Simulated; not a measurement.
W+, 73 electrons, occupied as [Xe] 4f14 5d4 6s1. All-electron calculation, scalar-relativistic Kohn-Sham, BLYP, spin-polarised, spherical densities, finite nucleus; open shells are filled with parallel spins first (spin-orbit coupling, left out, can overturn this in heavy ions); Fermi nuclear charge, rms radius 5.3658 fm. Program: a radial shooting solver on a logarithmic mesh with Libxc functionals.

Normalised radial functions P(r) = r R(r), r in bohr:

```
   r/bohr * 5d up (the largest magnitude, 0.766, reaches the edge; | marks zero)
 0.001681                             *
 0.002652                             *
 0.004184                             *
 0.006601                             *
  0.01033                             *
   0.0163                             *
  0.02572                             |*
  0.04025                             | *
  0.06351                             |    *
   0.1002                             |       *
   0.1581                             |     *
   0.2474                         *   |
   0.3904                 *           |
    0.616                            *|
   0.9641                             |                  *
    1.521                             |                          *
      2.4                             |                   *
    3.786                             |       *
    5.926                             | *
     9.35                             *
```

5d up: eigenvalue -12.416 eV, 2 radial nodes at r = 0.211, 0.633 bohr, <r> = 1.96 bohr, 90 % of the charge inside 3.07 bohr.

Cost: the run behind this took 0.31 s on one thread (processor not recorded).
